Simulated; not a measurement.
One start relaxed at several levels (unnamed code in def2-TZVP; PBE unrestricted, r2SCAN unrestricted, B3LYP (VWN5) unrestricted, PBE0 unrestricted): neopentasilane, multiplicity 1.

```xyz
17

Si    -0.4015    -0.8924    -2.1577
Si     0.0102     0.0200    -0.0168
Si    -0.0392     2.3268    -0.0837
Si    -1.6773    -0.6854     1.4852
Si     2.1071    -0.7593     0.7666
H     -1.6626    -0.4579    -2.7072
H     -0.4537    -2.2997    -2.1367
H      0.5726    -0.4478    -3.1108
H      0.2237     2.9706     1.2201
H     -1.2713     2.8620    -0.5132
H      1.0042     2.8797    -1.0151
H     -3.0147    -0.3186     1.0606
H     -1.7077    -2.2051     1.5597
H     -1.4625    -0.2090     2.8327
H      2.1808    -2.2143     0.8511
H      3.1777    -0.3341    -0.1322
H      2.4143    -0.2357     2.0975
```
Charge 0, spin multiplicity 1.

Bonds are judged by distance (1.2 times the sum of covalent radii, 1.32 for bridging hydrogen, 1.5 where pieces are held stiffly; atoms across a flat four-ring of two O, N, S or halogen bridges, and doubly bridged s-block atoms, are not joined).

```
level         first stationary point  lowering from it (kcal/mol)  final structure  point group  Si–Si bonds (Å)  Si–H bonds (Å)  lowest mode (cm⁻¹)  rough cost (core-s, shared machine)
------------  ----------------------  ---------------------------  ---------------  -----------  ---------------  --------------  ------------------  -----------------------------------
PBE                          minimum                          0.0       same bonds           Td            2.351           1.497                  68                                 2000
r2SCAN                       minimum                          0.0       same bonds           Td            2.340           1.487                  65                                 2000
B3LYP (VWN5)                 minimum                          0.0       same bonds           Td            2.356           1.484                  64                                 3000
PBE0                         minimum                          0.0       same bonds           Td            2.341           1.488                  67                                 3000
```

No other multiplicity that converged ends lower. At the end point <S²> = 0.00.
